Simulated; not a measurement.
Reactions of CH$_{8}$O$_{2}$Si$_{2}$ (`O[SiH2]C[SiH2]O`).

Gas-phase electronic energies from the program, PBE0-D4/def2-TZVP geometries. CCSD(T)/CBS adds triple-zeta CCSD(T) − MP2 to the extrapolated MP2 energy (def2 sets, frozen cores). This one scheme is used for every species. Scalar relativity is left out up to krypton. Each species was taken in one conformer, which may not be the lowest.

Question: Order these by ΔE at CCSD(T)/CBS, lowest first. (Estimate.)
A. `O[SiH2]C[SiH2]O` + `OBF` → `O[SiH2]OBF` + `C[SiH2]O`
B. `O[SiH2]C[SiH2]O` + `[CH3][ZnH]` → `O[SiH2][CH2][ZnH]` + `C[SiH2]O`
C. `O[SiH2]C[SiH2]O` + H–F → `O[SiH2]C[SiH2]F` + H₂O
D. `O[SiH2]C[SiH2]O` + H–F → `O[SiH2]F` + `C[SiH2]O`
E. `O[SiH2]C[SiH2]O` + `[SiH3]CS` → `O[SiH2]SC[SiH3]` + `C[SiH2]O`
F. `O[SiH2]C[SiH2]O` + `N[SiH2]F` → `O[SiH2]N[SiH2]F` + `C[SiH2]O`
G. `O[SiH2]C[SiH2]O` + `O[SiH](F)F` → `O[SiH2]O[SiH](F)F` + `C[SiH2]O`

Answer: D (-30.9 kcal/mol), G (-25.1 kcal/mol), A (-20.0 kcal/mol), F (-12.4 kcal/mol), E (-9.5 kcal/mol), C (-7.4 kcal/mol), B (-0.8 kcal/mol).

Largest T1 diagnostic: 0.014, for `[CH3][ZnH]`.

Wall times of runs on species here: PBE0-D4/def2-TZVP vibrational analysis (11 runs), 0.8 s to 2.6 min each. They ran on 2 to 4 threads of Arm Neoverse V1 or Arm Neoverse V2 (where recorded). Some shared hosts; development build.
